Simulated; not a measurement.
Species: the astatine ion At20+. Configuration: [Kr] 4d10 4f14 5s2 5p3 (the NIST ground configuration). Method: Dirac Kohn-Sham, PBE, spin-unpolarised, spherical densities, finite nucleus; open shells fill j = l - 1/2 first; Fermi nuclear charge, rms radius 5.5391 fm; computed with a radial shooting solver on a logarithmic mesh with Libxc functionals.

Unscreened Slater integrals over Kohn-Sham orbitals (eV). Large and small components are both included.

integral,value
"F0(5p3/2,5p3/2)",29.893
"F2(5p3/2,5p3/2)",16.199
"F0(5p3/2,5p1/2)",30.903
"G2(5p3/2,5p1/2)",16.164
"F0(5p3/2,5s1/2)",31.348
"G1(5p3/2,5s1/2)",20.651
"F0(5p3/2,4f7/2)",36.486
"F2(5p3/2,4f7/2)",11.921
"G2(5p3/2,4f7/2)",3.8451
"G4(5p3/2,4f7/2)",3.5315
"F0(5p1/2,5p1/2)",32.094
"F0(5p1/2,5s1/2)",32.615
"G1(5p1/2,5s1/2)",22.642
"F0(5p1/2,4f7/2)",38.663
"G4(5p1/2,4f7/2)",4.3093
"F0(5s1/2,5s1/2)",33.173
"F0(5s1/2,4f7/2)",39.661
"G3(5s1/2,4f7/2)",4.9683
"F0(4f7/2,4f7/2)",60.585
"F2(4f7/2,4f7/2)",31.042
"F4(4f7/2,4f7/2)",19.992
"F6(4f7/2,4f7/2)",14.540

The calculation behind this took 0.13 s on one thread (processor not recorded).
